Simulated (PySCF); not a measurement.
## Structure from NMR data

An unknown has the formula C2H8O3Si2. Its calculated NMR data are:

1H NMR (400 MHz, computed): δ 5.20 (s, 3H), 5.17 (s, 2H), 2.14 (s, 3H).

13C{1H} NMR (computed): δ 176.5 (C), 24.4 (CH3).

PySCF 2.14.0 with density-fitted response routines calculation with GFN2-xTB geometry and PBE0/pcSseg-1 with gauge-including orbitals; no relativistic terms, isolated molecule, single conformer, equivalent nuclei averaged.

δ = σ(ref) − σ, references computed at the same level: 1H, 13C against TMS.

Which of these isomers gave the spectra?
A. O=C(CO[SiH3])[SiH2]O
B. O=CCO[SiH2]O[SiH3]
C. CC(=O)O[SiH2]O[SiH3]
D. O=C(C[SiH2]O)O[SiH3]

Results:

C. 

The formula gives 1 degree of unsaturation (no ring in the answer). 2 carbon signals for 2 carbons: no two carbons are equivalent. Carbon types of the structure: 1 × C, 1 × CH3, leaving 5 H on heteroatoms. δC 176.5: carbonyl carbon. δC 24.4: methyl carbon α to a carbonyl; the adjacent C=O deshields it moderately. δH 5.20: hydrogen on a silicon bonded to O. δH 5.17: hydrogen on a silicon bonded to 2 O. δH 2.14: hydrogen on a methyl carbon α to a carbonyl; α to C=O.

The others: O=CCO[SiH2]O[SiH3] would give 4 signals for carbon-bound and other non-exchanging H, not 3; O=C(CO[SiH3])[SiH2]O has carbons computed at 250.7, 80.5, with a different DEPT pattern; O=C(C[SiH2]O)O[SiH3] has carbons computed at 183.2, 27.6, with a different DEPT pattern.

Shifts are as computed. Against solution values, carbons near 30 ppm lie about +3 ppm off and those near 130 ppm about +5 ppm. Of 1211 compounds with measured shifts, 218 miss one by over three times the rms of a fit or turn the order of signals round; such compounds aren't used in these exercises. Multiplicities follow the n + 1 count of equivalent neighbours, as no J values were calculated; m marks all less simple cases, F and P coupling included.

Cost: 4 timed runs behind this (PBE0/pcSseg-1 NMR shielding; inputs of 15 atoms) took 40 to 51 s of wall time each, on one thread of various Arm Neoverse and Intel Xeon processors. The hosts were shared, so the times are rough.
